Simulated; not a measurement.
Gas-phase electronic energies from the program, PBE0-D4/def2-TZVP geometries. CCSD(T)/CBS adds triple-zeta CCSD(T) − MP2 to the extrapolated MP2 energy (def2 sets, frozen cores). Functionals use def2-TZVPP. B3LYP here is the variant with VWN-RPA as its local correlation; programs differ in this. Each species was taken in one conformer, which may not be the lowest.

`BCC(C)N` + `C[SiH](F)[SiH2]N` → `B[SiH2][SiH](C)F` + `CC(N)CN`  (formal exchange of groups at a B–C bond)

(1) Is it downhill or uphill in electronic energy at CCSD(T)/CBS, and by how much? (An estimate is asked.)

(2) What do these levels give: PBE-D4, r2SCAN-D4, PBE0-D4, PBE, PBE0, B3LYP, HF/def2-TZVPP, MP2/def2-TZVPP, SCS-MP2/def2-TZVPP, HF/def2-QZVPP, HF/CBS(def2), MP2/CBS(def2)? (An estimate is asked.)

Largest T1 diagnostic among the species: 0.013.

## Answers

(1) The program gave: Uphill: ΔE = +1.24 eV.

(2) Computed: PBE-D4 1.07, r2SCAN-D4 1.18, PBE0-D4 1.13, PBE 1.07, PBE0 1.14, B3LYP 1.23, HF/def2-TZVPP 1.34, MP2/def2-TZVPP 1.30, SCS-MP2/def2-TZVPP 1.29, HF/def2-QZVPP 1.35, HF/CBS(def2) 1.36, MP2/CBS(def2) 1.36 eV.

From PBE to PBE0 (25 % exact exchange), in def2-TZVPP and without D4, ΔE moves by +0.06 eV. In def2-TZVPP, CCSD(T) changes the Hartree–Fock value by −0.15 eV (the triples alone add −0.03 eV) and MP2 changes it by −0.03 eV.

Wall-clock times of runs on species here (13 to 15 atoms): PBE-D4/def2-TZVPP single point (4 runs), 1.6 to 3.7 s each; CCSD(T)/def2-TZVPP single point (4 runs), 2.8 to 17 min each. They ran on 4 threads of various AMD EPYC, Arm Neoverse and Intel Xeon processors. The hosts were shared, so the times are rough. The program was a development build.
